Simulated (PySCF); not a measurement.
# Nuclear repulsion and electron count by hand

System: C$_{2}$H, charge -1, singlet, at a GFN2-xTB geometry. Level: B3LYP/cc-pVTZ run with PySCF. Sums are taken with unrounded values, so a last digit can differ.

Coordinates (Å):

```
atom        x        y         z
----  -------  -------  --------
C1    0.00000  0.00000  -0.47996
C2    0.00000  0.00000   0.74606
H3    0.00000  0.00000  -1.59657
```

Work out the nuclear repulsion energy and the numbers of alpha and beta electrons.

In atomic units each pair adds Z_i Z_j / r_ij, with r in bohr (1 bohr = 0.529177 Å).
| pair | r (Å) | r (bohr) | Z_i Z_j | term (Eh) |
|---|---|---|---|---|
| C1-C2 | 1.2260 | 2.3168 | 36 | 15.5383 |
| C1-H3 | 1.1166 | 2.1101 | 6 | 2.8435 |
| C2-H3 | 2.3426 | 4.4269 | 6 | 1.3553 |
The sum is 19.7372 Eh; PySCF gives 19.7372 Eh. The atomic numbers add up to 13, so at charge -1 there are 14 electrons; multiplicity 1 means 0 unpaired, so 7 alpha and 7 beta.
